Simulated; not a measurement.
Coupled-cluster run, `C=C[Si](N)F` radical.

```yaml
crystal:
  periodic: [false, false, false]
  atoms:
    - {symbol: C, position_ang: [-0.738328, 1.181180, -0.941933]}
    - {symbol: C, position_ang: [-0.674199, -0.150418, -0.916980]}
    - {symbol: Si, position_ang: [0.665958, -1.076581, -0.046202]}
    - {symbol: N, position_ang: [1.160306, -0.187034, 1.316747]}
    - {symbol: F, position_ang: [0.086702, -2.544310, 0.286282]}
    - {symbol: H, position_ang: [-1.512538, 1.711641, -1.489140]}
    - {symbol: H, position_ang: [-0.013912, 1.795413, -0.414643]}
    - {symbol: H, position_ang: [-1.408315, -0.721518, -1.482216]}
    - {symbol: H, position_ang: [2.016613, -0.382512, 1.806147]}
    - {symbol: H, position_ang: [0.500911, 0.322940, 1.884938]}
basis:
  gaussian: {orbitals: def2-SVP}
magnetization: {spin_polarized: true, initial_magnetization: 1}
correlation: {method: ccsd_t}
scf: {omitted_lower_state_checks: [cluster_reference]}
```

```sh
$ dft run in.yaml --threads 4 --pin off --events-out ev --progress --plain
```

Log, shortened:

```
Functional definition: HF
987 factors; integrals over basis functions are off by at most 1.5e-3 eV
mean field evaluation 1: about -14179.0833 eV, gradient 2.8e1 eV
mean field evaluation 2: about -14179.0875 eV, gradient 2.8e1 eV
mean field evaluation 4: about -14183.2407 eV, gradient 2.9e0 eV
mean field evaluation 8: about -14183.3716 eV, gradient 2.9e-1 eV
mean field evaluation 16: about -14183.3922 eV, gradient 2.9e-2 eV
mean field -14183.39227844 eV, -521.2300523841 hartree, gradient 8.8e-6 eV, S^2 0.853149; 2 other end points of the search recorded, 0 dependent functions left out
9 core orbitals not correlated: weight in the atoms' cores, before any rotation towards them, 1.000 or more for the frozen orbitals, at most 0.000 for the correlated occupied ones
reference -14183.39227844 eV, -521.2300523841 hartree; 15, 14 occupied and 75, 76 virtual orbitals, 987 factors
second order -18.66964316 eV of doubles, -0.00000000 eV of singles
cycle   1  -19.25335083 eV  change   -5.8e-1 eV  update   1.1e-1
cycle   2  -19.75365928 eV  change   -5.0e-1 eV  update   4.1e-2
cycle   3  -19.92660401 eV  change   -1.7e-1 eV  update   2.8e-2
cycle   4  -19.94267692 eV  change   -1.6e-2 eV  update   1.5e-2
cycle   5  -19.94153446 eV  change    1.1e-3 eV  update   7.5e-3
cycle   6  -19.94508527 eV  change   -3.6e-3 eV  update   2.8e-3
cycle   7  -19.94629670 eV  change   -1.2e-3 eV  update   1.1e-3
cycle   8  -19.94637795 eV  change   -8.1e-5 eV  update   4.7e-4
cycle   9  -19.94639799 eV  change   -2.0e-5 eV  update   2.2e-4
cycle  10  -19.94632618 eV  change    7.2e-5 eV  update   1.2e-4
cycle  11  -19.94637649 eV  change   -5.0e-5 eV  update   6.3e-5
cycle  12  -19.94639949 eV  change   -2.3e-5 eV  update   2.5e-5
cycle  13  -19.94641293 eV  change   -1.3e-5 eV  update   1.2e-5
perturbative correction -0.55082714 eV, -0.0202425240 hartree
Total energy: -14203.88951851 eV, -521.9833120633 hartree
Checks for a lower state left out: cluster_reference
```

Run time 14 s (4 threads of a server CPU on a shared host); peak host memory 0.89 GiB.

Correlation energy per correlated electron: -0.707 eV. T1 diagnostic: 0.0242.

Hardware for the timed run behind this: 4 threads of Arm Neoverse V2. The machine was shared with other jobs. The program was a development build.
